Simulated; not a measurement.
Species: Cm76+. Configuration: [Ar] 3d1 6s1 (not the ground configuration).

Calculated with a radial shooting solver on a logarithmic mesh with Libxc functionals: scalar-relativistic Kohn-Sham, PBE, spin-polarised, spherical densities, finite nucleus; open shells are filled with parallel spins first (spin-orbit coupling, left out, can overturn this in heavy ions); Fermi nuclear charge, rms radius 5.8153 fm.

Energy parts (eV):
total: -652770.14
kinetic: 814627.03
electron-nucleus: -1521856.42
Hartree: 61549.58
exchange-correlation: -7090.34

Orbitals (lengths in bohr, moments of r in powers of bohr; <r^-3> diverges for s and p1/2):
orbital  occ.  eigenvalue (eV)  <r^-3>      <r^2>       <r^4>      <r>
1s up       1        -135381.7       -  0.0002317   1.556e-07  0.01280
1s down     1        -135381.0       -  0.0002317   1.556e-07  0.01280
2s up       1        -30988.75       -   0.003394  0.00002017  0.05337
2s down     1        -30980.85       -   0.003392  0.00002015  0.05336
2p up       3        -26559.37   57900   0.003086  0.00001889  0.05020
2p down     3        -26552.44   57930   0.003084  0.00001887  0.05018
3s up       1        -12043.25       -    0.01989   0.0005855   0.1319
3s down     1        -12032.67       -    0.01990   0.0005863   0.1319
3p up       3        -10781.94   16380    0.02097   0.0006710   0.1346
3p down     3        -10771.71   16350    0.02099   0.0006721   0.1346
3d up       1        -9929.596    1799    0.01676   0.0004656   0.1205
3d down     0        -9916.713    1797    0.01678   0.0004668   0.1206
6s up       1        -2580.326       -     0.4112      0.2214   0.6065

The highest occupied level is 6s up at -2580.3 eV. The configuration is held as typed, so some empty levels lie below it. The spin density at the nucleus is 16788 e/bohr^3 (1s 35, 2s -303, 3s 233, 6s 16823). Summed over all electrons, <r^2> = 0.6194 bohr^2, which gives a Langevin (diamagnetic) susceptibility term of -0.491 x 10^-6 cm^3/mol.

The calculation behind this took 0.14 s on one thread (processor not recorded).
